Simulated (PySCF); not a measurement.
Compound: Mo(C5H4Me)2H2, C12H16Mo (singlet state).
Cartesian coordinates in Å at the PBE0-D3(BJ)/def2-SVP level; atoms count from 1:
```xyz
29
C12H16Mo angstrom
Mo    -0.2945   -0.3488   -0.0302
C      0.4875   -0.0546    2.1518
C      1.8166    0.4494    2.6083
C     -0.6804    0.7318    1.9251
C     -1.7596   -0.1638    1.6271
C     -1.2579   -1.5049    1.6517
C      0.1272   -1.4192    1.9741
H      2.6288   -0.2042    2.2629
H      1.8490    0.4832    3.7100
H      2.0093    1.4623    2.2299
H     -0.7398    1.8142    2.0207
H     -2.7938    0.1269    1.4548
H     -1.8271   -2.4215    1.5156
H      0.8067   -2.2623    2.0804
C      0.2410    0.5502   -2.1222
C      1.5114    1.1978   -2.5649
C     -0.1032   -0.8197   -2.2854
C     -1.4447   -1.0269   -1.8490
C     -1.9330    0.2442   -1.4042
C     -0.8890    1.2142   -1.5614
H      1.7481    2.0717   -1.9434
H      1.4176    1.5351   -3.6105
H      2.3556    0.4977   -2.5064
H      0.5571   -1.5838   -2.6903
H     -2.0019   -1.9584   -1.9135
H     -2.9407    0.4491   -1.0485
H     -0.9550    2.2811   -1.3584
H      1.2485    0.2967   -0.0290
H      0.6968   -1.6796   -0.2648
```

The closed-shell ground state was solved at several levels (PySCF, density fitting, gas phase). Atoms past krypton carry effective core potentials; spin–orbit coupling is left out.

```tsv
level	basis functions	total energy (Eh)	HOMO (eV)	LUMO (eV)	gap (eV)	dipole (D)
PBE0/def2-SVPD	402	-534.2628	-4.86	0.07	4.93	0.93
PBE0/pcSseg-1 (def2-TZVP on Mo)	324	-534.5282	-4.82	0.23	5.05	0.90
```

Q: What might B3LYP/pcSseg-1 (def2-TZVP on Mo) (324 basis functions) give for the same quantities?

A: Total energy -535.1086 Eh, HOMO -4.62 eV, LUMO -0.01 eV, gap 4.61 eV, dipole 0.92 D.

Q: Over all these levels, which gives the widest orbital gap and which the narrowest?

A: PBE0/pcSseg-1 (def2-TZVP on Mo) (global hybrid, 25 % exact exchange) has the widest, 5.05 eV, and B3LYP/pcSseg-1 (def2-TZVP on Mo) (global hybrid, 20 % exact exchange) the narrowest, 4.61 eV. The two share the basis. From the narrowest to the widest the HOMO moves by -0.20 eV and the LUMO by +0.24 eV.

Q: How far do the dipole and the HOMO energy spread over the levels?

A: The dipole runs from 0.90 to 0.93 D (mean 0.92 D) and the HOMO from -4.86 to -4.62 eV.

Wall time of the runs with 29 atoms in the input: B3LYP/pcSseg-1 Mo:def2-TZVP NMR shielding, 52 s; PBE0/pcSseg-1 Mo:def2-TZVP NMR shielding, 65 s; TDDFT PBE0/def2-SVPD, 1.8 min. They ran on 2 threads of AMD EPYC 9R45. Each time covers all that its run computed. The hosts were shared with other jobs.
